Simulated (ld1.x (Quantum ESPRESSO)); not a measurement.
# Scattering properties, ultrasoft potential for O (Z = 8)

| Item | Value |
| --- | --- |
| Element | oxygen |
| Generator | ld1.x (Quantum ESPRESSO) 7.5 |
| Type | ultrasoft |
| Functional | PBE |
| Relativity | scalar-relativistic |
| Frozen core | [He] |
| Valence charge | 6 |
| Reference configuration | 2s2 2p4 |
| Partial waves | 2s (bound): rcut 0.70, rcutus 0.75 bohr; 2s channel at -0.6 Ry: rcut 0.70, rcutus 0.75 bohr; 2p (bound): rcut 1.80, rcutus 2.35 bohr; 2p channel at -0.15 Ry: rcut 1.80, rcutus 2.35 bohr |
| Local potential | all-electron potential smoothed inside 1.10 bohr (lloc = -1) |
| Core correction | a·sin(br)/r model core, default radius (core density twice the valence density) |
| Augmentation charge | built from norm-conserving waves at rcut, not smoothed further |

The phase is arctan(r·u′/u) with u = r·R(r), unwrapped; energies in Ry, scanned from -4 to 5 Ry. A pole is an energy at which the radial function vanishes at the test radius. The pseudo phase is shifted by a multiple of π to meet the all-electron one at the reference energy, and phase errors are pseudo minus all-electron; the curves can meet again beyond the range given. Levels narrower than the energy grid can be missing from the lists of poles.

| channel | radius (bohr) | reference energy (Ry) | poles, all-electron | poles, pseudo | unbroken range about the reference energy with phases within 0.05 rad | phase error 1 Ry above the reference energy (rad) |
| --- | --- | --- | --- | --- | --- | --- |
| s | 2.56 | -1.76 | -1.64, 3.94 | -1.64, 3.94 | the whole range | +0.000 |
| p | 2.56 | -0.66 | -0.47, 4.20 | -0.46, 0.46 | below 0.0 | -2.400 |

The ghost test of this file was not conclusive. Its overlap operator is not positive definite in a basis up to 400 Ry (lowest eigenvalue s -0.31), so the file is unfit for use: the generalised eigenproblem breaks down once the basis is large enough, and its test numbers describe a broken file.

Phases in the p channel:

| E (Ry) | all-electron | pseudo |
| --- | --- | --- |
| -4.00 | 1.373 | 1.378 |
| -3.52 | 1.359 | 1.365 |
| -3.04 | 1.341 | 1.350 |
| -2.56 | 1.318 | 1.329 |
| -2.08 | 1.284 | 1.298 |
| -1.60 | 1.224 | 1.244 |
| -1.12 | 1.056 | 1.087 |
| -0.64 | -1.205 | -1.205 |
| -0.16 | -1.766 | -1.768 |
| 0.32 | -1.921 | -4.186 |
| 0.80 | -2.118 | -4.888 |
| 1.28 | -2.571 | -4.984 |
| 1.76 | -3.596 | -5.072 |
| 2.24 | -4.237 | -5.188 |
| 2.72 | -4.472 | -5.375 |
| 3.20 | -4.586 | -5.725 |
| 3.68 | -4.657 | -6.344 |
| 4.16 | -4.709 | -6.955 |
| 4.64 | -4.753 | -7.296 |

Time and hardware: the calculation behind this took 0.93 s of wall time on one thread (processor not recorded).
